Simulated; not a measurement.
Basis-set extrapolation for `BN=CO` (PBE0-D4/def2-TZVP geometry, frozen core). Multiplicity 1, RHF reference.

|  | def2-TZVPP | def2-QZVPP |
| --- | --- | --- |
| HF | -194.280190 | -194.289201 |
| MP2 correlation | -0.698376 | -0.748653 |
| CCSD(T) correlation | -0.750868 | not run |

Energies in hartree. Use E(X) = E(∞) + A·exp(−7.88·√X) for Hartree–Fock and E(X) = E(∞) + B·X^(−2.97) for correlation, with X = 3 and 4, and add CCSD(T) minus MP2 of the smaller set to the MP2 limit.

Question: What is the CCSD(T) energy at the basis-set limit?

Answer: HF limit: -194.289201 + (-0.009011) × 0.13774 = -194.29044. MP2 limit: -0.748653 + (-0.050277) × 0.74074 = -0.78590. Higher-order term: -0.750868 − (-0.698376) = -0.05249. Total: -195.12883 hartree, 2.66 eV below CCSD(T)/def2-TZVPP.

Wall times of runs on this molecule (8 atoms): PBE0-D4/def2-TZVPP single point, 3.5 s; PBE0-D4/def2-TZVP vibrational analysis, 2 min. They ran on 2 threads of Arm Neoverse N1. The hosts were shared, and the program was a development build.
